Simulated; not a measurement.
The numbers below are computed, except where a source is named.
Species: Tl I. Configuration: [Hg] 6p(up 0.625, down 0.375) (fractional occupations, a model configuration).

Level of theory: non-relativistic Kohn-Sham, PBE, spin-polarised, spherical densities, point nucleus; relativity is left out, which matters for an element this heavy (a radial shooting solver on a logarithmic mesh with Libxc functionals).

Energy parts (eV):
total: -516079.04
kinetic: 515957.09
electron-nucleus: -1228546.17
Hartree: 206192.52
exchange-correlation: -9682.47

Orbitals (lengths in bohr, moments of r in powers of bohr; <r^-3> diverges for s and p1/2):
\begin{tabular}{lrrrrr}
orbital & occ. & eigenvalue (eV) & <r^4> & <r> & <r^-3> \\ \hline
1s up & 1 & -76994.63 & 5.484e-07 & 0.01869 & - \\
1s down & 1 & -76994.63 & 5.484e-07 & 0.01869 & - \\
2s up & 1 & -12930.95 & 0.00008787 & 0.07863 & - \\
2s down & 1 & -12930.95 & 0.00008787 & 0.07863 & - \\
2p up & 3 & -12445.50 & 0.00005493 & 0.06642 & 18870 \\
2p down & 3 & -12445.50 & 0.00005493 & 0.06642 & 18870 \\
3s up & 1 & -3063.382 & 0.002961 & 0.1980 & - \\
3s down & 1 & -3063.382 & 0.002961 & 0.1980 & - \\
3p up & 3 & -2833.124 & 0.002609 & 0.1885 & 4135 \\
3p down & 3 & -2833.123 & 0.002609 & 0.1885 & 4135 \\
3d up & 5 & -2403.449 & 0.001724 & 0.1644 & 739.6 \\
3d down & 5 & -2403.449 & 0.001724 & 0.1644 & 739.6 \\
4s up & 1 & -667.0774 & 0.06436 & 0.4338 & - \\
4s down & 1 & -667.0761 & 0.06436 & 0.4338 & - \\
4p up & 3 & -566.5735 & 0.06886 & 0.4369 & 988.9 \\
4p down & 3 & -566.5720 & 0.06886 & 0.4369 & 988.9 \\
4d up & 5 & -381.2959 & 0.07983 & 0.4424 & 157.4 \\
4d down & 5 & -381.2944 & 0.07983 & 0.4424 & 157.4 \\
4f up & 7 & -131.2013 & 0.1220 & 0.4573 & 35.43 \\
4f down & 7 & -131.1996 & 0.1220 & 0.4573 & 35.43 \\
5s up & 1 & -103.6359 & 1.639 & 0.9745 & - \\
5s down & 1 & -103.6327 & 1.639 & 0.9745 & - \\
5p up & 3 & -70.6172 & 2.331 & 1.051 & 177.0 \\
5p down & 3 & -70.6132 & 2.329 & 1.051 & 177.0 \\
5d up & 5 & -18.2469 & 8.386 & 1.359 & 17.68 \\
5d down & 5 & -18.2282 & 8.326 & 1.358 & 17.71 \\
6s up & 1 & -7.5562 & 136.6 & 2.834 & - \\
6s down & 1 & -7.4201 & 136.2 & 2.829 & - \\
6p up & 0.625 & -2.6501 & 563.9 & 3.869 & 9.054 \\
6p down & 0.375 & -2.5027 & 579.4 & 3.885 & 9.044 \\
\end{tabular}

The highest occupied level is 6p down at -2.503 eV. The electron density at the nucleus is 3.818e+05 e/bohr^3.

The run behind this took 0.21 s of wall time on one thread (processor not recorded).
